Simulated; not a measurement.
`CCCC1CCCCC1` + ethanol → `CCCCCO` + `C1CCCCC1`  (formal exchange of groups at a C–C bond)

Calculated with an electronic-structure code (gas phase, PBE0-D4/def2-TZVP geometries, no zero-point term in ΔE). CCSD(T)/CBS adds triple-zeta CCSD(T) − MP2 to the extrapolated MP2 energy (def2 sets, frozen cores). DFT in def2-TZVPP. B3LYP here is the variant with VWN-RPA as its local correlation; programs differ in this. Each species was taken in one conformer, which may not be the lowest.

Problem. Is it downhill or uphill in electronic energy at CCSD(T)/CBS, and by how much? (An estimate is asked.)

Solution. The calculation gave: Uphill: ΔE = +0.29 eV.

Problem. What do these levels give: r2SCAN-D4, ωB97M-V, B3LYP, CCSD(T)/def2-TZVPP, HF/CBS(def2), MP2/CBS(def2)? (Estimate.)

Solution. The calculation gave: r2SCAN-D4 0.28, ωB97M-V 0.27, B3LYP 0.20, CCSD(T)/def2-TZVPP 0.29, HF/CBS(def2) 0.20, MP2/CBS(def2) 0.32 eV.

Largest T1 diagnostic among the species: 0.009.

The D4 term adds +0.08 eV with B3LYP and +0.05 eV with PBE0; it sums over pairs of atoms, weighted by their polarisabilities, and B3LYP, whose exchange is more repulsive, gets the larger term. In def2-TZVPP, CCSD(T) changes the Hartree–Fock value by +0.09 eV (the triples alone add +0.02 eV) and MP2 changes it by +0.12 eV.

Wall-clock times of runs on species here (9 to 27 atoms): B97M-V/def2-TZVPP single point (3 runs), 5.5 to 16 s each on 2 to 4 threads, plus one NVIDIA H100 GPU for 2 of the runs; PBE0-D4/def2-TZVP vibrational analysis, 63 s on 2 threads. The processor was AMD EPYC 7R13 (where recorded). Some hosts and some GPUs were shared with other jobs. The program was a development build.
